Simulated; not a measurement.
Results of a calculation; reference values are marked as such.
The gallium ion Ga+, 30 electrons, occupied as [Ar] 3d10 4d2 (not the ground configuration).

Level of theory: scalar-relativistic Kohn-Sham, PBEsol, spin-polarised, spherical densities, point nucleus; open shells are filled with parallel spins first (a radial shooting solver on a logarithmic mesh with Libxc functionals).

Energy parts (hartree):
part                       energy
total                 -1941.11415
kinetic                1973.95495
electron-nucleus      -4660.15402
Hartree                 818.60926
exchange-correlation    -73.52434

Orbitals (lengths in bohr, moments of r in powers of bohr; <r^-3> diverges for s and p1/2; r(max) is where P^2 peaks):
| orbital | occ. | eigenvalue (hartree) | <r^2> | <r^-3> | r(max) | <r> |
|---|---|---|---|---|---|---|
| 1s up | 1 | -376.3258 | 0.003182 | - | 0.03180 | 0.04863 |
| 1s down | 1 | -376.3258 | 0.003182 | - | 0.03180 | 0.04863 |
| 2s up | 1 | -47.02831 | 0.05605 | - | 0.1825 | 0.2180 |
| 2s down | 1 | -47.02684 | 0.05605 | - | 0.1825 | 0.2180 |
| 2p up | 3 | -41.04103 | 0.04462 | 890.0 | 0.1465 | 0.1908 |
| 2p down | 3 | -41.03992 | 0.04462 | 890.1 | 0.1465 | 0.1908 |
| 3s up | 1 | -6.12270 | 0.4918 | - | 0.5650 | 0.6526 |
| 3s down | 1 | -6.12093 | 0.4918 | - | 0.5651 | 0.6527 |
| 3p up | 3 | -4.31861 | 0.5443 | 117.6 | 0.5673 | 0.6794 |
| 3p down | 3 | -4.31679 | 0.5441 | 117.6 | 0.5673 | 0.6794 |
| 3d up | 5 | -1.38702 | 0.8072 | 11.87 | 0.5330 | 0.7918 |
| 3d down | 5 | -1.38426 | 0.8028 | 11.88 | 0.5331 | 0.7902 |
| 4s up | 0 | -0.84993 | 4.930 | - | 1.749 | 2.075 |
| 4s down | 0 | -0.83001 | 4.695 | - | 1.739 | 2.032 |
| 4p up | 0 | -0.54425 | 7.576 | 7.709 | 2.126 | 2.565 |
| 4p down | 0 | -0.51008 | 6.709 | 8.678 | 2.081 | 2.427 |
| 4d up | 2 | -0.21684 | 20.23 | 0.3919 | 3.654 | 4.209 |

The highest occupied level is 4d up at -5.901 eV. The configuration is held as typed, so some empty levels lie below it. Spin moment in Bohr magnetons: 2.

Run time: the run behind this needed 0.25 s of wall time on one thread of Arm Neoverse N1. The host was shared with other jobs.
